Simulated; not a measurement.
Consider the redistribution: `CB(C)[SiH2]N` + `O[SiH2][NH][ZnH]` → `C[B](C)[ZnH]` + `N[SiH2]N[SiH2]O`.

Gas-phase electronic energies from the program, PBE0-D4/def2-TZVP geometries. CCSD(T)/CBS adds triple-zeta CCSD(T) − MP2 to the extrapolated MP2 energy (def2 sets, frozen cores). Functionals use def2-TZVPP. B3LYP here is the variant with VWN-RPA as its local correlation; programs differ in this. Scalar relativity is left out up to krypton. One conformer a species, not always the lowest.

`CB(C)[SiH2]N`:

Cartesian coordinates in Å:
```
C 0.471 -1.651 0.217
B 0.259 -0.269 -0.478
C 0.782 -0.036 -1.933
Si -0.711 1.248 0.459
N -1.121 1.090 2.136
H 1.289 -2.250 -0.196
H -0.454 -2.214 0.010
H 0.552 -1.613 1.306
H 0.274 0.747 -2.502
H 1.821 0.308 -1.806
H 0.840 -0.948 -2.536
H 0.111 2.491 0.354
H -1.981 1.491 -0.296
H -1.721 0.338 2.435
H -0.411 1.268 2.829
```

`O[SiH2][NH][ZnH]`:

Cartesian coordinates in Å:
```
O -0.323 1.294 0.350
Si 0.699 0.035 0.762
N 0.297 -1.050 -0.464
Zn -1.086 -0.394 -1.501
H -0.702 1.821 1.054
H 2.122 0.478 0.765
H 0.361 -0.368 2.161
H 0.868 -1.839 -0.716
H -2.235 0.022 -2.411
```

`C[B](C)[ZnH]`:

Cartesian coordinates in Å:
```
C -0.681 -1.323 0.121
B 0.174 -0.022 -0.050
C -0.542 1.304 -0.478
Zn 2.212 -0.012 0.458
H -0.149 -2.259 -0.066
H -0.939 -1.355 1.193
H -1.628 -1.326 -0.430
H -0.748 1.840 0.463
H -1.506 1.165 -0.979
H 0.073 1.995 -1.061
H 3.735 -0.008 0.828
```

`N[SiH2]N[SiH2]O`:

```xyz
13

N     2.058    0.603    1.187
Si    1.234    0.440   -0.306
N    -0.047   -0.703   -0.146
Si   -1.667   -0.627   -0.711
O    -2.791   -0.510    0.488
H     3.051    0.767    1.199
H     1.609    0.963    2.013
H     0.569    1.666   -0.826
H     2.301    0.028   -1.258
H     0.214   -1.559    0.328
H    -1.732    0.547   -1.618
H    -2.044   -1.883   -1.399
H    -2.756    0.267    1.048
```

```json
{"level": "PBE-D4", "ΔE (eV)": "-0.24"}
{"level": "r2SCAN-D4", "ΔE (eV)": "-0.20"}
{"level": "B3LYP-D4", "ΔE (eV)": "-0.30"}
{"level": "PBE", "ΔE (eV)": "-0.25"}
{"level": "r2SCAN", "ΔE (eV)": "-0.21"}
{"level": "SCS-MP2/def2-TZVPP", "ΔE (eV)": "-0.26"}
{"level": "MP2/def2-QZVPP", "ΔE (eV)": "-0.26"}
{"level": "SCS-MP2/def2-QZVPP", "ΔE (eV)": "-0.27"}
```

Task: What does CCSD(T)/CBS give? (Estimate.)

Result: The calculation gave: -0.24 eV. The listed levels differ from it by 0.00, 0.04, -0.06, -0.01, 0.03, -0.02, -0.02, -0.03 eV.

Largest T1 diagnostic among the species: 0.014.

In def2-TZVPP, CCSD(T) changes the Hartree–Fock value by +0.08 eV (the triples alone add +0.01 eV) and MP2 by +0.05 eV.

Wall-clock times of runs on species here (9 to 15 atoms): PBE-D4/def2-TZVPP single point (4 runs), 2.5 to 3.2 s each; PBE0-D4/def2-TZVPP single point (4 runs), 2.7 to 4.1 s each; B3LYP-D4/def2-TZVPP single point (4 runs), 4.3 to 6.5 s each; MP2/def2-QZVPP single point (2 runs), 26 to 30 s each; PBE0-D4/def2-TZVP vibrational analysis (2 runs), 2.2 to 3.1 min each; CCSD(T)/def2-TZVPP single point (2 runs), 4.4 to 7.3 min each. They ran on 4 threads of Arm Neoverse V1 or Arm Neoverse V2 (where recorded). Some hosts were shared, so the times are rough. The program was a development build.
